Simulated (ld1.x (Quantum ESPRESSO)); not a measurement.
What the settings do to the TM potential of astatine

Base potential:

```json
{
 "Element": "At",
 "Generator": "ld1.x (Quantum ESPRESSO) 7.5",
 "Type": "norm-conserving Troullier–Martins (Kleinman–Bylander form)",
 "Functional": "LDA (PZ)",
 "Relativity": "scalar-relativistic",
 "Frozen core": "[Xe] 4f14",
 "Valence charge": "17",
 "Reference configuration": "5d10 6s1.75 6p5.25",
 "Partial waves": "6p (bound): rc 1.70 bohr; 5d (bound): rc 1.20 bohr; 6s (bound): rc 1.75 bohr",
 "Local potential": "the s channel",
 "Core correction": "Bessel-smoothed model core inside 1.15 bohr"
}
```

Cutoffs, loose and tight: the cutoffs (Ry, on a coarse ladder) from which the occupation-weighted sum of valence levels, in a spherical-Bessel basis at the reference potential, stays within 10 and 1 mRy of its value at 400 Ry. They do not see the model core or the augmentation charge, which bear on the density cutoff. Test errors are all-electron minus pseudo excitation energies from the reference, over the configurations 5d10 6s2 6p5; 5d10 6s2 6p4; 5d10 6s2 6p3; 5d10 6s2 6p1; 5d10 6s2 6p5.3; 5d10 6s2 6p2; 5d10 6s2 6p4.5 (two spin-polarised tests are not counted in the largest error). A dash means not determined; rows that change the core or the reference have their own tests. The largest error is taken over the tests solved by every variant that gives reliable tests at all: 5d10 6s2 6p1; 5d10 6s2 6p2; 5d10 6s2 6p3; 5d10 6s2 6p4; 5d10 6s2 6p4.5; 5d10 6s2 6p5; 5d10 6s2 6p5.3.

A true bound ghost makes a file unfit for plane-wave use even where its test errors are small: the radial tests pick states by their node count and pass the ghost by.

| change | outcome | cutoff, loose | cutoff, tight | bound ghosts | largest test error (meV) |
| --- | --- | --- | --- | --- | --- |
| base | generated | 100 Ry | 140 Ry | none | -9.6 |
| wave 6s (bound): rc 1.75 bohr becomes 6s (bound): rc 1.56 bohr | generated | 100 Ry | 160 Ry | none | -3.7 |
| wave 6s (bound): rc 1.75 bohr becomes 6s (bound): rc 1.72 bohr | generated | 100 Ry | 140 Ry | none | -8.7 |
| wave 6s (bound): rc 1.75 bohr becomes 6s (bound): rc 1.88 bohr | generated | 100 Ry | 140 Ry | none | -9.8 |
| wave 6s (bound): rc 1.75 bohr becomes 6s (bound): rc 2.02 bohr | generated | 100 Ry | 160 Ry | none | -4.2 |
| wave 6s (bound): rc 1.75 bohr becomes 6s (bound): rc 2.26 bohr | generated | 100 Ry | 140 Ry | none | +17 |
| wave 6s (bound): rc 1.75 bohr becomes 6s (bound): rc 2.44 bohr | generated | 100 Ry | 140 Ry | none | +48 |

Task: What comes out with this change to the base: wave 6s (bound): rc 1.75 bohr becomes 6s (bound): rc 2.64 bohr?

Result: outcome: generated; cutoff, loose: 100 Ry; cutoff, tight: 140 Ry; bound ghosts: none; largest test error (meV): +113.

Task: What comes out with this change to the base: wave 6s (bound): rc 1.75 bohr becomes 6s (bound): rc 1.36 bohr?

Result: outcome: generated; cutoff, loose: 110 Ry; cutoff, tight: 200 Ry; bound ghosts: none; largest test error (meV): -7.6.

Task: What comes out with this change to the base: wave 6s (bound): rc 1.75 bohr becomes 6s (bound): rc 1.20 bohr?

Result: outcome: generated; cutoff, loose: 160 Ry; cutoff, tight: over 300 Ry; bound ghosts: p, s (extra level of the local part); largest test error (meV): -34.

Reading the sweep of the s radius (base included, trends over the rows without a ghost): The loose cutoff stays near 100 Ry. The median size of the test errors (rows with all tests solved) is not monotonic: lowest 1.9 meV at 2.26 bohr, highest 3.1 meV at 1.88 bohr. Bound ghosts are found at 1.2 bohr.

Run times: 10 timed runs behind this took 1.6 to 2.5 s of wall time each (median 1.7 s), on one thread (processor not recorded).
